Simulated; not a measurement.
The same substitution along the group F, Cl, Br, I.

Calculated with an electronic-structure code (gas phase, PBE0-D4/def2-TZVP geometries, no zero-point term in ΔE). CBS: MP2 limit from def2 TZ/QZ plus the TZ coupled-cluster correction, frozen cores. This one scheme is used for every species. DFT in def2-TZVPP. Elements past krypton have def2 core potentials. For Br, I outer-core shells are correlated without core-valence functions, which leaves a few kJ/mol of doubt a bond. Scalar relativity is left out up to krypton. Each species was taken in one conformer, which may not be the lowest.

```json
{"reaction": "`FC1CO1` + CH₃OH → `COC1CO1` + H–F", "HF/CBS(def2) (kJ/mol)": "-6", "ωB97X-V (kJ/mol)": "-14", "PBE0-D4 (kJ/mol)": "-16", "ωB97M-V (kJ/mol)": "-14"}
{"reaction": "`ClC1CO1` + CH₃OH → `COC1CO1` + HCl", "HF/CBS(def2) (kJ/mol)": "-25", "ωB97X-V (kJ/mol)": "-21", "PBE0-D4 (kJ/mol)": "-16", "ωB97M-V (kJ/mol)": "-19"}
{"reaction": "`BrC1CO1` + CH₃OH → `COC1CO1` + HBr", "HF/CBS(def2) (kJ/mol)": "-26", "ωB97X-V (kJ/mol)": "-19", "PBE0-D4 (kJ/mol)": "-14", "ωB97M-V (kJ/mol)": "-17"}
{"reaction": "`IC1CO1` + CH₃OH → `COC1CO1` + HI", "HF/CBS(def2) (kJ/mol)": "-27", "ωB97X-V (kJ/mol)": "-18", "PBE0-D4 (kJ/mol)": "-11", "ωB97M-V (kJ/mol)": "-16"}
```

(1) Give the CCSD(T)/CBS values in the same order. (Estimate.)

Largest T1 diagnostic: 0.012, for `FC1CO1`.

Results:

(1) Computed: -23, -17, -13, -5 kJ/mol.

Wall times of runs on species here (2 to 11 atoms): PBE0-D4/def2-TZVPP single point (10 runs), 0.15 to 3.4 s each; PBE0-D4/def2-TZVP vibrational analysis (9 runs), 1.2 s to 2 min each. They ran on 2 to 4 threads of various AMD EPYC and Arm Neoverse processors (where recorded). Some hosts were shared with other jobs. The program was a development build.
